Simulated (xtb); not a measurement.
xtb input:

```bash
xtb mol.xyz --gfn 2 --ohess tight --chrg -1 --uhf 1
```
mol.xyz:
```
3

O      1.42402907    -0.22702894    -0.01106207
Si     0.03339620     0.44457867    -0.01372502
O     -1.42974977    -0.23060220    -0.03799936
```

Problem. What final total energy does it print?

Solution. -10.09608 Eh (GFN2-xTB).
